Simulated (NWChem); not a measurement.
```tsv
	SMILES	formula	geometry optimised at
A	C(C)(C#C)=C	C5H6	PBE0/def2-SVP
B	[NH2][Sn][CH3]	CH5NSn, singlet	PBE0/def2-SVP
C	[SnH][I]	SnHI, singlet	PBE0/def2-SVP
D	[F][In]([F])[SiH3]	InSiH3F2	PBE0/def2-SVP
```

### Question
Rank by vertical ionisation energy (ΔSCF), lowest first, as NWChem gives it at PBE/def2-SVPD; def2 core potentials past Kr. Flexible species stand in one conformer each, which need not be the lowest.

### Answer
B (8.19 eV), C (8.57 eV), A (8.97 eV), D (10.66 eV)
